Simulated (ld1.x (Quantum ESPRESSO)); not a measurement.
**LDA (PZ) TM dataset for platinum, scalar-relativistic all-electron reference.**

```
Element                 : platinum
Generator               : ld1.x (Quantum ESPRESSO) 7.5
Type                    : norm-conserving Troullier–Martins (Kleinman–Bylander form)
Functional              : LDA (PZ)
Relativity              : scalar-relativistic
Frozen core             : [Kr] 4d10
Valence charge          : 32
Reference configuration : 4f14 5s2 5p6 5d7 6s0 6p0 (charge +3)
Partial waves           : 5s (bound): rc 1.70 bohr; 5p (bound): rc 1.10 bohr; 5d (bound): rc 1.95 bohr; 4f (bound): rc 0.80 bohr
Local potential         : all-electron potential smoothed inside 1.00 bohr (lloc = -1)
Core correction         : a·sin(br)/r model core inside 0.65 bohr
```

All-electron outer shells of the reference configuration (LDA (PZ), scalar-relativistic, ld1.x):

```tsv
shell	level (eV)	outermost node (bohr)	outermost maximum (bohr)
4p	-554.91	0.22	0.41
4d	-342.41	0.20	0.42
5s	-137.45	0.49	0.87
4f	-106.10	–	0.38
5p	-91.15	0.53	0.97
5d	-39.06	0.57	1.23
6s	-32.77	1.12	2.10
6p	-23.35	1.31	2.54
```

(1) Does the potential have ghost states?

Results:

(1) Ghost state, extra bound levels that the all-electron valence spectrum of the same l lacks: s at -183.5 eV (other channels not judged). A true bound ghost makes a file unfit for plane-wave use.

Its largest configuration-test error is +22 meV (4f14 5s2 5p6 5d9 6s0 6p0). 6 of 9 tests not solved or not reliable. Not counted: 4f13 5s2 5p6 5d9 6s1 6p0 (solver errors, printed error -5.4 eV); 4f14 5s1 5p6 5d9 6s1 6p0 (solver errors, printed error -4.5 eV); 4f14 5s2 5p6 5d8 6s1 6p0 (solver errors, printed error -4.0 eV); 3 more.

The calculation behind this took 4.5 s of wall time on one thread (processor not recorded).
